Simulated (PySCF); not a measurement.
Correlation energy of Ac⁺ (actinium, charge +1)

[Rn] 5f1 7s1, high-spin 3F determinant (an excited configuration). All numbers are calculated (PySCF 2.14, scalar relativity by spin-free X2C-1e, in cc-pVDZ-X2C). Frozen: [Xe] 4f14 5d10; 10 electrons correlated.

```
  level  correlation energy (mhartree)
   CCSD                        -210.77
    (T)                         -12.74
CCSD(T)                        -223.51
```

Diagnostics: T1 = 0.016, D1 = 0.0688, largest double amplitude 0.251.

Spin-orbit coupling, absent here, splits the open shell strongly. A double-excitation amplitude exceeds 0.15, a sign of near-degeneracy.

Cost of the coupled-cluster step: roughly 24 core-seconds, for 10 correlated electrons.
